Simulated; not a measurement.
Results at the PBE0-D4/def2-TZVP geometry: LUMO energy (PBE/def2-TZVPP) 0.14 eV; HOMO–LUMO gap (PBE0/def2-TZVPP) 8.70 eV; HOMO–LUMO gap (PBE/def2-TZVPP) 6.24 eV.

Each molecule was computed in one conformer, which needn't be the lowest.

**Question.** Which molecule gave them?
A. `CCCCOC(C)(C)C`
B. `CC(C)COC(C)(C)C`
C. `[Cl][Y]`
D. `CCCCCCCCO`

**Answer.** D. The others give `[Cl][Y]`: -3.11, 2.74, 1.06; `CCCCOC(C)(C)C`: 0.30, 8.24, 5.91; `CC(C)COC(C)(C)C`: 0.26, 8.23, 5.89.

Wall times of runs on species here: PBE0-D4/def2-TZVP relaxation (4 runs), 6.5 to 29 s each. They ran on 2 to 5 threads of AMD EPYC 7R13, plus one NVIDIA H100 GPU for 3 of the runs. Shared hosts and GPUs; development build.
